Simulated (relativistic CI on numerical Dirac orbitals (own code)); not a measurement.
## The 5f ions of charge 4+

Calculated at this level of theory: Dirac-Coulomb-Breit CI, separate exchange-only KLI orbitals for each configuration, a model potential for QED, valence Slater integrals scaled by 0.75 (own radial code, finite nucleus).

Each species is treated in one configuration, given outside its closed core, with all valence electrons in the open shell. Radial values are for the open shell of highest l, unscaled and averaged over j; ζ includes the Breit term. Labels give the leading LS character, summed over repeated terms.

```tsv
Ion	Configuration	Its lowest level	LS weight (%)	F² (cm⁻¹)	F⁴ (cm⁻¹)	g_J	g√(J(J+1))	Next level	E (cm⁻¹)
Pa⁴⁺	5f	²F°5/2	100			0.856	2.53	²F°7/2	5500.9
U⁴⁺	5f²	³H4	89	74200	48360	0.824	3.68	³F2	4838.9
Np⁴⁺	5f³	⁴I°9/2	83	77450	50540	0.760	3.78	⁴I°11/2	5509.3
Pu⁴⁺	5f⁴	⁵I4	80	80540	52620	0.646	2.89	⁵I5	4698.5
Am⁴⁺	5f⁵	⁶H°5/2	62	83510	54620	0.441	1.30	⁶H°7/2	4201.5
Cm⁴⁺	5f⁶	J = 0 (mixed)	42	86370	56530		0.00	⁷F1	4004.4
Bk⁴⁺	5f⁷	?	?	?	?	?	?	?	?
Cf⁴⁺	5f⁸	⁷F6	65	91820	60190	1.423	9.22	J = 4 (mixed)	4186.9
Es⁴⁺	5f⁹	⁶H°15/2	62	94450	61940	1.268	10.13	J = 9/2 (mixed)	7024.8
Fm⁴⁺	5f¹⁰	⁵I8	71	97010	63650	1.208	10.25	J = 5 (mixed)	10938
Md⁴⁺	5f¹¹	⁴I°15/2	88	99520	65330	1.182	9.44	J = 9/2 (mixed)	8701.8
No⁴⁺	5f¹²	³H6	96	102000	66970	1.160	7.52	³F4	3334.6
Lr⁴⁺	5f¹³	²F°7/2	100			1.142	4.53	²F°5/2	20613
```

(1) Fill in the row of Bk⁴⁺.

Answers

(1) Its lowest level ⁸S°7/2; LS weight (%) 72; F² (cm⁻¹) 89130; F⁴ (cm⁻¹) 58390; g_J 1.904; g√(J(J+1)) 7.56; Next level J = 7/2 (mixed); E (cm⁻¹) 16246.

Timing: 13 timed runs behind this took 0.17 to 0.25 s of wall time each (median 0.19 s), on one thread (processor not recorded).
